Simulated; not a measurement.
Consider the isomerisation: `OC(O)C[SiH3]` → `OCCO[SiH3]`.

Calculated with an electronic-structure code (gas phase, PBE0-D4/def2-TZVP geometries, no zero-point term in ΔE). CCSD(T)/CBS is the MP2 limit (def2-TZVPP, def2-QZVPP) plus CCSD(T) − MP2 in def2-TZVPP, frozen cores. Functionals use def2-TZVPP. One conformer a species, not always the lowest.

`OC(O)C[SiH3]`:

```xyz
13

O    -1.850   -0.466   -0.186
C    -0.909   -0.063    0.767
O    -0.190   -1.158    1.275
C     0.113    0.914    0.218
Si    1.325    0.130   -0.997
H    -1.369   -0.815   -0.946
H    -1.510    0.402    1.558
H    -0.828   -1.800    1.602
H    -0.414    1.738   -0.269
H     0.690    1.340    1.045
H     1.953    1.201   -1.816
H     0.598   -0.779   -1.933
H     2.392   -0.644   -0.319
```

`OCCO[SiH3]`:

Z-matrix (Å, degrees):
```
C
C 1 1.508
O 1 1.405 2 111.7
H 1 1.093 2 109.5 3 -118.7
H 1 1.099 2 109.0 3 123.3
O 2 1.417 1 107.8 3 -60.1
H 2 1.098 1 110.0 3 179.2
H 2 1.098 1 109.7 3 59.7
H 3 0.963 1 106.6 2 52.8
Si 6 1.646 2 122.4 1 178.4
H 10 1.489 6 110.7 2 -59.2
H 10 1.480 6 106.3 2 -179.2
H 10 1.489 6 110.6 2 60.9
```

```
             level  ΔE (eV)
            PBE-D4    -0.37
           ωB97X-V    -0.49
           ωB97M-V    -0.46
            r2SCAN    -0.45
     HF/def2-TZVPP    -0.75
SCS-MP2/def2-TZVPP    -0.57
     HF/def2-QZVPP    -0.77
SCS-MP2/def2-QZVPP    -0.58
```

Question: What does CCSD(T)/CBS give? (Best estimate.)

Answer: Computed: -0.50 eV. The listed levels differ from it by 0.13, 0.01, 0.04, 0.05, -0.25, -0.07, -0.27, -0.08 eV.

Largest T1 diagnostic among the species: 0.011.

From PBE to PBE0 (25 % exact exchange), in def2-TZVPP and without D4, ΔE moves by −0.03 eV. The D4 term adds +0.04 eV with B3LYP and +0.02 eV with PBE0; it sums over pairs of atoms, weighted by their polarisabilities, and B3LYP, whose exchange is more repulsive, gets the larger term. In def2-TZVPP, CCSD(T) changes the Hartree–Fock value by +0.26 eV (the triples alone add +0.04 eV) and MP2 changes it by +0.25 eV.

B3LYP here is the variant with VWN-RPA as its local correlation; programs differ in this.

CCSD(T)/CBS has its own doubt, a few kJ/mol and more with outer-core shells, so smaller differences from it don't rank the levels.

Wall times of runs on species here (13 atoms): PBE-D4/def2-TZVPP single point (2 runs), 2.8 to 3.7 s each; wB97X-V/def2-TZVPP single point (2 runs), 9 to 12 s each; B97M-V/def2-TZVPP single point, 12 s; PBE0-D4/def2-TZVP relaxation (2 runs), 28 to 31 s each; MP2/def2-QZVPP single point (2 runs), 36 to 49 s each; CCSD(T)/def2-TZVPP single point (2 runs), 4.6 to 4.7 min each. They ran on 4 threads of Arm Neoverse V1 (where recorded). Some hosts were shared with other jobs. The program was a development build.
